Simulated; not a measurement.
Nd XXV, 36 electrons, occupied as [Kr].

Calculated with a radial shooting solver on a logarithmic mesh with Libxc functionals: Dirac Kohn-Sham, PBE, spin-unpolarised, spherical densities, finite nucleus; Fermi nuclear charge, rms radius 4.9123 fm.

Energy parts (hartree):
total: -9371.2013
kinetic: 10127.0927
electron-nucleus: -21894.1195
Hartree: 2591.8869
exchange-correlation: -196.0614

Orbitals (lengths in bohr, moments of r in powers of bohr; <r^-3> diverges for s and p1/2):
orbital  occ.  eigenvalue (hartree)  <r^-3>
1s1/2       2             -1620.663       -
2s1/2       2             -284.8884       -
2p1/2       2             -271.0632       -
2p3/2       4             -251.9312    7960
3s1/2       2             -82.01681       -
3p1/2       2             -76.15290       -
3p3/2       4             -72.25116    1672
3d3/2       4             -62.14986   278.3
3d5/2       6             -61.29713   251.4
4s1/2       2             -34.34244       -
4p1/2       2             -31.99640       -
4p3/2       4             -30.91596   470.0

The highest occupied level is 4p3/2 at -841.27 eV. For comparison, the ionisation energy in NIST's Atomic Spectra Database is 859 eV (theoretical). In exact Kohn-Sham theory the highest level is minus the ionisation energy, but local and semilocal functionals leave it too shallow, through self-interaction and a potential that decays too fast; potentials with the right tail come closer. Summed over all electrons, <r^2> = 4.313 bohr^2, which gives a Langevin (diamagnetic) susceptibility term of -3.42 x 10^-6 cm^3/mol.

Run time: the calculation behind this took 0.09 s of wall time on one thread (processor not recorded).
